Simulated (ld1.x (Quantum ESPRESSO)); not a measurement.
Cutoff test, Pr (Z = 59), TM semilocal

```json
{
 "Element": "praseodymium (Pr)",
 "Generator": "ld1.x (Quantum ESPRESSO) 7.5",
 "Type": "norm-conserving Troullier–Martins (semilocal form)",
 "Functional": "revPBE",
 "Relativity": "scalar-relativistic",
 "Frozen core": "[Kr] 4d10 5s2",
 "Valence charge": "11",
 "Reference configuration": "4f2 5p6 5d1 6s2 6p0",
 "Partial waves": "5p (bound): rc 2.70 bohr; 5d (bound): rc 3.05 bohr; 4f (bound): rc 1.10 bohr; 6s (bound): rc 3.75 bohr",
 "Local potential": "the s channel",
 "Core correction": "Bessel-smoothed model core, default radius (core density twice the valence density)"
}
```

The pseudo-atom Hamiltonian at the reference potential is diagonalised in spherical Bessel functions j_l(qr) that vanish at 20 bohr, with q² up to the cutoff. All-electron valence levels (Ry): 5p -1.7618, 6p -0.0978, 5d -0.2179, 4f -0.4548, 6s -0.2766.

Task: How do the lowest levels (Ry) of each channel move with the cutoff, and are there ghosts?

Result:

```json
{"cutoff (Ry)": "8", "p #1": "-1.7383", "p #2": "-0.0977", "p #3": "0.0472", "d #1": "-0.1932", "f #1": "0.0387", "f #2": "0.1719", "s #1": "-0.2765", "Σ f·Δε (mRy)": "1157.7"}
{"cutoff (Ry)": "15", "p #1": "-1.7612", "p #2": "-0.1041", "p #3": "0.0449", "d #1": "-0.2174", "f #1": "0.0387", "f #2": "0.1717", "s #1": "-0.2766", "Σ f·Δε (mRy)": "995.7"}
{"cutoff (Ry)": "21", "p #1": "-1.7617", "p #2": "-0.1041", "p #3": "0.0449", "d #1": "-0.2178", "f #1": "0.0386", "f #2": "0.1716", "s #1": "-0.2766", "Σ f·Δε (mRy)": "992.3"}
{"cutoff (Ry)": "35", "p #1": "-1.7619", "p #2": "-0.1041", "p #3": "0.0449", "d #1": "-0.2179", "f #1": "0.0386", "f #2": "0.1714", "s #1": "-0.2766", "Σ f·Δε (mRy)": "991.3"}
{"cutoff (Ry)": "50", "p #1": "-1.7619", "p #2": "-0.1041", "p #3": "0.0449", "d #1": "-0.2179", "f #1": "0.0386", "f #2": "0.1712", "s #1": "-0.2766", "Σ f·Δε (mRy)": "991.3"}
{"cutoff (Ry)": "60", "p #1": "-1.7619", "p #2": "-0.1041", "p #3": "0.0449", "d #1": "-0.2179", "f #1": "0.0386", "f #2": "0.1711", "s #1": "-0.2766", "Σ f·Δε (mRy)": "991.3"}
{"cutoff (Ry)": "90", "p #1": "-1.7619", "p #2": "-0.1041", "p #3": "0.0449", "d #1": "-0.2179", "f #1": "0.0385", "f #2": "0.1698", "s #1": "-0.2766", "Σ f·Δε (mRy)": "991.1"}
{"cutoff (Ry)": "120", "p #1": "-1.7619", "p #2": "-0.1041", "p #3": "0.0449", "d #1": "-0.2179", "f #1": "0.0158", "f #2": "0.0416", "s #1": "-0.2766", "Σ f·Δε (mRy)": "945.6"}
{"cutoff (Ry)": "180", "p #1": "-1.7619", "p #2": "-0.1041", "p #3": "0.0449", "d #1": "-0.2179", "f #1": "-0.4005", "f #2": "0.0389", "s #1": "-0.2766", "Σ f·Δε (mRy)": "113.1"}
{"cutoff (Ry)": "230", "p #1": "-1.7619", "p #2": "-0.1041", "p #3": "0.0449", "d #1": "-0.2179", "f #1": "-0.4538", "f #2": "0.0388", "s #1": "-0.2766", "Σ f·Δε (mRy)": "6.4"}
{"cutoff (Ry)": "350", "p #1": "-1.7619", "p #2": "-0.1041", "p #3": "0.0449", "d #1": "-0.2179", "f #1": "-0.4570", "f #2": "0.0388", "s #1": "-0.2766", "Σ f·Δε (mRy)": "0.1"}
{"cutoff (Ry)": "400", "p #1": "-1.7619", "p #2": "-0.1041", "p #3": "0.0449", "d #1": "-0.2179", "f #1": "-0.4570", "f #2": "0.0388", "s #1": "-0.2766", "Σ f·Δε (mRy)": "0.0"}
```

Result: no extra level below or beside the all-electron valence levels (p, d, f, s tested); the semilocal form is local in each channel, so this says nothing of the separable form that plane-wave codes build from it; 10 mRy is reached at 230 Ry and 1 mRy at 260 Ry.

3 of 7 tests not solved or not reliable.

The calculation behind this took 2.1 s (wall time) on one thread (processor not recorded).
